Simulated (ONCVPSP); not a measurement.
**Before and after: ONCV potential for Po (Z = 84)**

ONCVPSP 4.0.1 input, shortened (lines: element, Z, core and valence counts, functional; n l f; lmax; l rc ep ncon nbas qcut; lloc lpopt rc5 dvloc0; l nproj debl; icmod fcfact rcfact), PBE, scalar-relativistic:

```
  Po 84.00   10    5        4      upf
    1    0    2.00
    2    0    2.00
    2    1    6.00
    3    0    2.00
    3    1    6.00
    3    2   10.00
    4    0    2.00
    4    1    6.00
    4    2   10.00
    4    3   14.00
    5    0    2.00
    5    1    6.00
    5    2   10.00
    6    0    2.00
    6    1    3.75
    2
    0    1.55    0.00    4    7    7.80
    1    1.25    0.00    4    7   12.00
    2    1.15    0.00    3    6    8.50
    4    5    1.00    2.00
    0    2    0.60
    1    2    2.40
    2    2    2.40
    3    1.75    1.10
```

All-electron outer shells of the reference configuration (PBE, scalar-relativistic, ld1.x):

```json
{"shell": "4d", "level (eV)": "-460.94", "outermost node (bohr)": "0.18", "outermost maximum (bohr)": "0.38"}
{"shell": "4f", "level (eV)": "-175.14", "outermost node (bohr)": "–", "outermost maximum (bohr)": "0.34"}
{"shell": "5s", "level (eV)": "-173.92", "outermost node (bohr)": "0.43", "outermost maximum (bohr)": "0.76"}
{"shell": "5p", "level (eV)": "-108.20", "outermost node (bohr)": "0.47", "outermost maximum (bohr)": "0.83"}
{"shell": "5d", "level (eV)": "-35.23", "outermost node (bohr)": "0.50", "outermost maximum (bohr)": "0.99"}
{"shell": "6s", "level (eV)": "-18.82", "outermost node (bohr)": "0.96", "outermost maximum (bohr)": "1.79"}
{"shell": "6p", "level (eV)": "-7.36", "outermost node (bohr)": "1.11", "outermost maximum (bohr)": "2.30"}
```

Change: local potential polynomial inside 1.00 bohr (lpopt 5, dvloc0 0 Ha).

Cutoffs: the cutoffs (Ha) at which the residual kinetic energy of the hardest occupied pseudo-wave falls to 1 and 0.1 mHa per electron; they do not see the model core or the augmentation charge, which bear on the density cutoff. Errors are all-electron minus pseudo energies relative to the spin-unpolarised reference configuration.

Question: Predict the effect on cutoff, ghosts and configuration errors.

Answer: The potential gets neither clearly harder nor softer (50 Ha and 58 Ha → 50 Ha and 58 Ha); the errors of the 4 common tests hardly move; neither file shows a bound ghost.

```tsv
quantity	base	changed
cutoff, loose	50 Ha	50 Ha
cutoff, tight	58 Ha	58 Ha
bound ghosts	none	none
GHOST(+) flags under 300 eV	s at 129.6 eV	s at 90.7 eV
error for 5s2 5p6 5d10 6s2 6p4, meV [ΔE -1.62 eV]	+0.6	+0.6
error for 5s2 5p6 5d10 6s2 6p3, meV [ΔE 7.59 eV]	-3.1	-3.1
error for 5s2 5p6 5d10 6s2 6p2, meV [ΔE 24.58 eV]	-10	-10
error for 5s2 5p6 5d9 6s2 6p5, meV [ΔE 27.73 eV]	-14	-13
s: phases at 1.57 bohr within 0.05 rad from the reference energy up to (Ha; the scan ends near 5)	3.8	3.0
p: phases at 1.27 bohr within 0.05 rad from the reference energy up to (Ha; the scan ends near 5)	to the end of the scan	to the end of the scan
d: phases at 1.17 bohr within 0.05 rad from the reference energy up to (Ha; the scan ends near 5)	to the end of the scan	to the end of the scan
rms error of d²Exc/dni dnj with the model core, mHa	2.85	2.85
```

The phases are scanned on a grid, which can step over a narrow ghost, so a range of agreement may be shorter than given.

Two timed runs behind this needed 3.3 s of wall time each, on one thread (processor not recorded).
